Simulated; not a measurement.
**Nudged elastic band run: AlFH₈N₂Si**

The input (input.yaml):

```yaml
crystal:
  periodic: [false, false, false]
  atoms:
    - { symbol: Al, position_ang: [-0.502801, 0.065143, 0.474443] }
    - { symbol: Si, position_ang: [1.317323, 1.669288, 0.031137] }
    - { symbol: "N", position_ang: [-0.121082, -1.415045, 1.457512] }
    - { symbol: "N", position_ang: [-0.898952, -0.815508, -1.365157] }
    - { symbol: H, position_ang: [-1.871359, -0.637032, -1.620116] }
    - { symbol: F, position_ang: [-2.066268, 0.672559, 0.6693] }
    - { symbol: H, position_ang: [0.992285, 2.658099, -1.047561] }
    - { symbol: H, position_ang: [2.573385, 0.997987, -0.441456] }
    - { symbol: H, position_ang: [1.725546, 2.483587, 1.216619] }
    - { symbol: H, position_ang: [0.772499, -1.500793, 1.93085] }
    - { symbol: H, position_ang: [-0.833469, -1.824896, 2.055117] }
    - { symbol: H, position_ang: [-0.306857, -0.534465, -2.146424] }
    - { symbol: H, position_ang: [-0.780349, -1.818824, -1.214364] }
basis:
  gaussian: { orbitals: "6-31G*" }
hamiltonian:
  xc: b3lyp
neb:
  order_check: false
  images: 5
  f_tol: 0.03
  max_iterations: 60
  final_atoms:
    - { symbol: Al, position_ang: [-1.25299825, -0.75865252, 0.12754277] }
    - { symbol: Si, position_ang: [1.35648913, 1.82315657, -0.06252307] }
    - { symbol: "N", position_ang: [-0.00148655, -0.96128792, 1.37602584] }
    - { symbol: "N", position_ang: [-1.2484608, -1.67159417, -1.39333247] }
    - { symbol: H, position_ang: [-0.00731581, 1.52107616, -0.58249395] }
    - { symbol: F, position_ang: [-2.51821225, 0.27119942, 0.43733833] }
    - { symbol: H, position_ang: [1.84197107, 3.05150988, -0.7505751] }
    - { symbol: H, position_ang: [2.28155637, 0.70438732, -0.37464281] }
    - { symbol: H, position_ang: [1.30552682, 2.07488196, 1.39895437] }
    - { symbol: H, position_ang: [-0.05632063, -0.55416853, 2.30103572] }
    - { symbol: H, position_ang: [0.79121923, -1.58685751, 1.31103165] }
    - { symbol: H, position_ang: [-1.91818273, -1.53247604, -2.1388679] }
    - { symbol: H, position_ang: [-0.57388459, -2.38107462, -1.64959338] }
  initial_path:
    images:
      - { positions_ang: [[-0.502801, 0.065143, 0.474443], [1.317323, 1.669288, 0.031137], [-0.121082, -1.415045, 1.457512], [-0.898952, -0.815508, -1.365157], [-1.871359, -0.637032, -1.620116], [-2.066268, 0.672559, 0.6693], [0.992285, 2.658099, -1.047561], [2.573385, 0.997987, -0.441456], [1.725546, 2.483587, 1.216619], [0.772499, -1.500793, 1.93085], [-0.833469, -1.824896, 2.055117], [-0.306857, -0.534465, -2.146424], [-0.780349, -1.818824, -1.214364]] }
      - { positions_ang: [[-0.50081434, -0.15795241, 0.33475153], [1.22961528, 1.65118491, -0.01119888], [-0.14482123, -1.38056965, 1.52444496], [-0.80996804, -0.9835426, -1.43221372], [-1.49666429, -0.05248427, -1.07105305], [-2.0245109, 0.75913366, 0.49306907], [0.97656409, 2.71139125, -1.0130522], [2.45564867, 0.96751624, -0.514271], [1.6687837, 2.36938056, 1.20587923], [0.31646889, -1.32557595, 2.12889411], [-0.45179955, -1.93834515, 1.98881148], [-0.63945699, -0.69139607, -2.18309786], [-0.57914429, -1.92864054, -1.45106367]] }
      - { positions_ang: [[-0.49882769, -0.38104781, 0.19506006], [1.14190755, 1.63308182, -0.05353476], [-0.16856046, -1.34609429, 1.59137792], [-0.72098407, -1.1515772, -1.49927043], [-1.12196959, 0.53206347, -0.52199011], [-1.98275379, 0.84570832, 0.31683813], [0.96084318, 2.7646835, -0.9785434], [2.33791235, 0.93704548, -0.58708599], [1.6120214, 2.25517413, 1.19513947], [-0.13956122, -1.1503589, 2.32693821], [-0.0701301, -2.05179431, 1.92250596], [-0.97205699, -0.84832714, -2.21977172], [-0.37793958, -2.03845708, -1.68776334]] }
      - { positions_ang: [[-0.49684103, -0.60414322, 0.05536859], [1.05419983, 1.61497873, -0.09587064], [-0.19229969, -1.31161894, 1.65831088], [-0.63200011, -1.3196118, -1.56632715], [-0.74727488, 1.1166112, 0.02707284], [-1.94099669, 0.93228298, 0.1406072], [0.94512227, 2.81797575, -0.9440346], [2.22017602, 0.90657472, -0.65990099], [1.5552591, 2.14096769, 1.1843997], [-0.59559133, -0.97514185, 2.52498232], [0.31153936, -2.16524346, 1.85620043], [-1.30465698, -1.0052582, -2.25644558], [-0.17673487, -2.14827361, -1.92446301]] }
      - { positions_ang: [[-0.74889344, -0.65564632, 0.07942665], [1.15496293, 1.68437134, -0.08475478], [-0.12869531, -1.19484193, 1.56421587], [-0.837487, -1.43693925, -1.50866225], [-0.50062186, 1.25143286, -0.17611609], [-2.13340188, 0.7119218, 0.23951757], [1.24407187, 2.89582046, -0.8795481], [2.24063614, 0.83917892, -0.56481493], [1.472015, 2.11893912, 1.25591792], [-0.41583443, -0.83481741, 2.45033345], [0.47143265, -1.97244814, 1.67447751], [-1.50916556, -1.18099748, -2.21725302], [-0.30911811, -2.22587395, -1.8328398]] }
      - { positions_ang: [[-1.00094584, -0.70714942, 0.10348471], [1.25572603, 1.75376395, -0.07363893], [-0.06509093, -1.07806492, 1.47012085], [-1.0429739, -1.55426671, -1.45099736], [-0.25396884, 1.38625451, -0.37930502], [-2.32580706, 0.49156061, 0.33842795], [1.54302147, 2.97366517, -0.8150616], [2.26109625, 0.77178312, -0.46972887], [1.38877091, 2.09691054, 1.32743615], [-0.23607753, -0.69449297, 2.37568458], [0.63132594, -1.77965283, 1.49275458], [-1.71367415, -1.35673676, -2.17806046], [-0.44150135, -2.30347429, -1.74121659]] }
      - { positions_ang: [[-1.25299825, -0.75865252, 0.12754277], [1.35648913, 1.82315657, -0.06252307], [-0.00148655, -0.96128792, 1.37602584], [-1.2484608, -1.67159417, -1.39333247], [-0.00731581, 1.52107616, -0.58249395], [-2.51821225, 0.27119942, 0.43733833], [1.84197107, 3.05150988, -0.7505751], [2.28155637, 0.70438732, -0.37464281], [1.30552682, 2.07488196, 1.39895437], [-0.05632063, -0.55416853, 2.30103572], [0.79121923, -1.58685751, 1.31103165], [-1.91818273, -1.53247604, -2.1388679], [-0.57388459, -2.38107462, -1.64959338]] }
```

Run as:

```bash
$ dft run input.yaml --threads 2 --pin off --max-ram 3072MiB --backend cpu --events-out ev --progress --plain --runs-dir out
```

Output, in part (warnings, iteration lines, the closing report on the highest movable image, with atoms numbered from 0):

```
NEB end point (image 0): max|allowed force component| = 7.971e-3 eV/Å (the criterion of neb.relax_end_points is 1.000e-2)
NEB end point (image 6): max|allowed force component| = 3.046e-2 eV/Å (the criterion of neb.relax_end_points is 1.000e-2)
NEB iter   1: max|band force component| = 3.109e1 eV/Å  barrier→ = 13.0601 eV  barrier← = 12.6402 eV  Δτ_max = 0.2000 Å  (182 SCF iters)
NEB iter   2: max|band force component| = 4.832e0 eV/Å  barrier→ = 5.9144 eV  barrier← = 5.4945 eV  Δτ_max = 0.2000 Å  (149 SCF iters)
NEB iter   3: max|band force component| = 3.863e0 eV/Å  barrier→ = 4.2670 eV  barrier← = 3.8471 eV  Δτ_max = 0.2000 Å  (140 SCF iters)
NEB iter   4: max|band force component| = 4.914e0 eV/Å  barrier→ = 3.1893 eV  barrier← = 2.7694 eV  Δτ_max = 0.0993 Å  (139 SCF iters)
NEB iter   5: max|band force component| = 1.108e0 eV/Å  barrier→ = 2.8437 eV  barrier← = 2.4238 eV  Δτ_max = 0.1980 Å  (133 SCF iters)
NEB iter   6: max|band force component| = 8.973e-1 eV/Å  barrier→ = 2.8550 eV  barrier← = 2.4351 eV  Δτ_max = 0.1859 Å  (135 SCF iters)
NEB iter   7: max|band force component| = 8.172e-1 eV/Å  barrier→ = 2.7101 eV  barrier← = 2.2902 eV  Δτ_max = 0.1301 Å  (138 SCF iters)
NEB iter   8: max|band force component| = 4.597e-1 eV/Å  barrier→ = 2.6220 eV  barrier← = 2.2021 eV  CI = image 3  Δτ_max = 0.1931 Å  (131 SCF iters)
NEB iter   9: max|band force component| = 6.174e-1 eV/Å  barrier→ = 2.6095 eV  barrier← = 2.1896 eV  CI = image 3  Δτ_max = 0.0999 Å  (131 SCF iters)
NEB iter  10: max|band force component| = 3.715e-1 eV/Å  barrier→ = 2.6283 eV  barrier← = 2.2084 eV  CI = image 3  Δτ_max = 0.0987 Å  (130 SCF iters)
NEB iter  11: max|band force component| = 2.026e-1 eV/Å  barrier→ = 2.6052 eV  barrier← = 2.1853 eV  CI = image 3  Δτ_max = 0.1178 Å  (126 SCF iters)
NEB iter  12: max|band force component| = 1.584e-1 eV/Å  barrier→ = 2.5966 eV  barrier← = 2.1767 eV  CI = image 3  Δτ_max = 0.0554 Å  (127 SCF iters)
NEB iter  13: max|band force component| = 1.179e-1 eV/Å  barrier→ = 2.5865 eV  barrier← = 2.1666 eV  CI = image 3  Δτ_max = 0.1761 Å  (127 SCF iters)
NEB iter  14: max|band force component| = 3.038e-1 eV/Å  barrier→ = 2.5769 eV  barrier← = 2.1570 eV  CI = image 3  Δτ_max = 0.0890 Å  (132 SCF iters)
NEB iter  15: max|band force component| = 2.203e-1 eV/Å  barrier→ = 2.5659 eV  barrier← = 2.1460 eV  CI = image 3  Δτ_max = 0.0895 Å  (128 SCF iters)
NEB iter  16: max|band force component| = 3.174e-1 eV/Å  barrier→ = 2.5594 eV  barrier← = 2.1395 eV  CI = image 3  Δτ_max = 0.0449 Å  (133 SCF iters)
NEB iter  17: max|band force component| = 2.918e-1 eV/Å  barrier→ = 2.5558 eV  barrier← = 2.1359 eV  CI = image 3  Δτ_max = 0.0446 Å  (126 SCF iters)
NEB iter  18: max|band force component| = 1.714e-1 eV/Å  barrier→ = 2.5533 eV  barrier← = 2.1334 eV  CI = image 3  Δτ_max = 0.0445 Å  (125 SCF iters)
NEB iter  19: max|band force component| = 8.112e-2 eV/Å  barrier→ = 2.5510 eV  barrier← = 2.1311 eV  CI = image 3  Δτ_max = 0.0357 Å  (123 SCF iters)
NEB iter  20: max|band force component| = 4.706e-2 eV/Å  barrier→ = 2.5500 eV  barrier← = 2.1301 eV  CI = image 3  Δτ_max = 0.0450 Å  (123 SCF iters)
NEB iter  21: max|band force component| = 7.864e-2 eV/Å  barrier→ = 2.5506 eV  barrier← = 2.1307 eV  CI = image 3  Δτ_max = 0.0225 Å  (123 SCF iters)
NEB iter  22: max|band force component| = 6.484e-2 eV/Å  barrier→ = 2.5492 eV  barrier← = 2.1293 eV  CI = image 3  Δτ_max = 0.0224 Å  (116 SCF iters)
NEB iter  23: max|band force component| = 4.405e-2 eV/Å  barrier→ = 2.5486 eV  barrier← = 2.1287 eV  CI = image 3  Δτ_max = 0.0224 Å  (112 SCF iters)
NEB iter  24: max|band force component| = 2.641e-2 eV/Å  barrier→ = 2.5482 eV  barrier← = 2.1283 eV  CI = image 3  Δτ_max = 0.0449 Å  (112 SCF iters)
NEB iter  25: max|band force component| = 2.567e-2 eV/Å  barrier→ = 2.5475 eV  barrier← = 2.1276 eV  CI = image 3  Δτ_max = 0.0224 Å  (24 SCF iters)
NEB iter  26: max|band force component| = 3.579e-2 eV/Å  barrier→ = 2.5472 eV  barrier← = 2.1273 eV  CI = image 3  Δτ_max = 0.0224 Å  (22 SCF iters)
NEB iter  27: max|band force component| = 3.578e-2 eV/Å  barrier→ = 2.5469 eV  barrier← = 2.1270 eV  CI = image 3  Δτ_max = 0.0224 Å  (113 SCF iters)
NEB iter  28: max|band force component| = 3.494e-2 eV/Å  barrier→ = 2.5467 eV  barrier← = 2.1268 eV  CI = image 3  Δτ_max = 0.0225 Å  (114 SCF iters)
NEB iter  29: max|band force component| = 3.544e-2 eV/Å  barrier→ = 2.5465 eV  barrier← = 2.1266 eV  CI = image 3  Δτ_max = 0.0224 Å  (115 SCF iters)
NEB iter  30: max|band force component| = 3.545e-2 eV/Å  barrier→ = 2.5463 eV  barrier← = 2.1264 eV  CI = image 3  Δτ_max = 0.0225 Å  (113 SCF iters)
NEB iter  31: max|band force component| = 3.433e-2 eV/Å  barrier→ = 2.5461 eV  barrier← = 2.1262 eV  CI = image 3  Δτ_max = 0.0224 Å  (113 SCF iters)
NEB iter  32: max|band force component| = 3.752e-2 eV/Å  barrier→ = 2.5460 eV  barrier← = 2.1261 eV  CI = image 3  Δτ_max = 0.0448 Å  (115 SCF iters)
NEB iter  33: max|band force component| = 3.182e-2 eV/Å  barrier→ = 2.5459 eV  barrier← = 2.1260 eV  CI = image 3  Δτ_max = 0.0448 Å  (120 SCF iters)
NEB iter  34: max|band force component| = 2.476e-2 eV/Å  barrier→ = 2.5458 eV  barrier← = 2.1259 eV  CI = image 3  Δτ_max = 0.0000 Å  (253 SCF iters)
Total energy: -20303.38512426 eV, -746.1356411880 hartree
Atom 0 at    -0.457129    -0.501362    -0.002286 Å, force     0.003493    -0.002350    -0.002614 eV/Å
Atom 1 at     1.085525     1.629922    -0.009732 Å, force     0.003340     0.005109     0.000624 eV/Å
Atom 2 at    -0.201815    -1.259723     1.587671 Å, force    -0.000694    -0.001036     0.003519 eV/Å
Atom 3 at    -0.670097    -1.489078    -1.475724 Å, force    -0.000276     0.001617     0.001907 eV/Å
Atom 4 at    -0.974835     1.371103    -0.117566 Å, force    -0.011808    -0.008315    -0.001280 eV/Å
Atom 5 at    -1.865546     0.789997    -0.135654 Å, force     0.015273     0.009516     0.000622 eV/Å
Atom 6 at     0.784189     2.962761    -0.623670 Å, force    -0.003258     0.001632     0.000194 eV/Å
Atom 7 at     2.230734     1.087444    -0.799115 Å, force    -0.003648    -0.004227    -0.002327 eV/Å
Atom 8 at     1.587756     1.914275     1.366873 Å, force    -0.002066    -0.002265     0.002280 eV/Å
Atom 9 at     0.229019    -0.813077     2.386569 Å, force     0.000684     0.001423    -0.001233 eV/Å
Atom 10 at    -0.480505    -2.206403     1.815506 Å, force    -0.001183    -0.000115    -0.001005 eV/Å
Atom 11 at    -1.166184    -1.186425    -2.304781 Å, force     0.000269    -0.000442    -0.000909 eV/Å
Atom 12 at    -0.101212    -2.299333    -1.688190 Å, force    -0.000127    -0.000547     0.000221 eV/Å
Dipole moment:    -0.062861    -0.167598    -0.029787 e Å
```

The run converged. The band force fell under the threshold earlier too, but the program's further tests of the path sent the band on. Neighbouring images differ by up to 1.9 eV, so the band resolves the path poorly. A vibrational analysis at the climbing image gives one clearly imaginary mode, 470i cm⁻¹: a first-order saddle point. The orbitals stay closed-shell, which can raise the energy where a bond breaks towards radicals; this wasn't checked here.

Final band (atoms are numbered from 1 in the order of the input):

```
image  path coordinate (Å)  energy (eV)  Al1–Si2 (Å)  N4–H5 (Å)  Si2–H5 (Å)
    0                 0.00         0.00         2.47       1.02        4.27
    1                 1.72         0.84         2.41       1.13        3.55
    2                 3.45         2.39         2.46       2.98        3.21
    3                 5.17         2.55         2.63       3.18        2.08
    4                 6.33         0.66         3.26       3.19        1.49
    5                 7.50         0.44         3.58       3.43        1.49
    6                 8.66         0.42         3.68       3.52        1.49
```

The run took 6.9 min on 2 threads of Arm Neoverse V2 (shared host), peak memory 0.22 GiB.
